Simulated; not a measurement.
Question: Successive ionisation energies (eV) of one element, from differences of total energies of ions in their ground configurations, starting at charge 66: 8039.8, 8188.3, 8337.1, 8486.3, 8635.4, 8784.3, 9590.0, 9735.5, 21571, 21978, 22387, 22798, 23209, 23620, 26100, 26452, 105712, 107118. Method: Dirac Kohn-Sham, PBE, spin-unpolarised, spherical densities, point nucleus; open shells are shared between the two j in proportion to 2j + 1; computed with a radial shooting solver on a logarithmic mesh with Libxc functionals. Which element is it?

Answer: Polonium (Z = 84). The first species listed is Po66+ in [Ar], the last Po83+ in 1s1.

Cost: 18 timed runs behind this needed 0.03 to 0.1 s of wall time each (median 0.07 s), on one thread (processor not recorded).
